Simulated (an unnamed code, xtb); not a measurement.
System: sum formula AlO2H2, net charge 0, doublet state. It need not be the lowest isomer of its formula. SMILES: [OH][Al][OH]

Atoms: Al1, O2, H3, O4, H5. Bonds: Al1-O2, Al1-O4, O2-H3, O4-H5.

Optimised bond lengths (Å) and angles (degrees) at several levels: GFN-FF with xtb; HF/def2-TZVP with the unnamed code; PBE/def2-TZVP with the unnamed code; r2SCAN/def2-TZVP with the unnamed code; wB97X-V/def2-TZVP with the unnamed code.

```
coordinate  GFN-FF  HF/def2-TZVP  PBE/def2-TZVP  r2SCAN/def2-TZVP  wB97X-V/def2-TZVP
----------  ------  ------------  -------------  ----------------  -----------------
Al1-O2       1.745         1.680          1.720               [?]              1.702
O2-H3        0.974         0.938          0.969               [?]              0.958
O2-Al1-O4    177.4         122.4          126.6               [?]              124.0
Al1-O2-H3    169.9         130.7          123.0               [?]              126.3
```

Problem. Fill in the missing entries.

Solution. 
- Al1-O2, r2SCAN/def2-TZVP: 1.701
- O2-H3, r2SCAN/def2-TZVP: 0.959
- O2-Al1-O4, r2SCAN/def2-TZVP: 125.3
- Al1-O2-H3, r2SCAN/def2-TZVP: 126.1
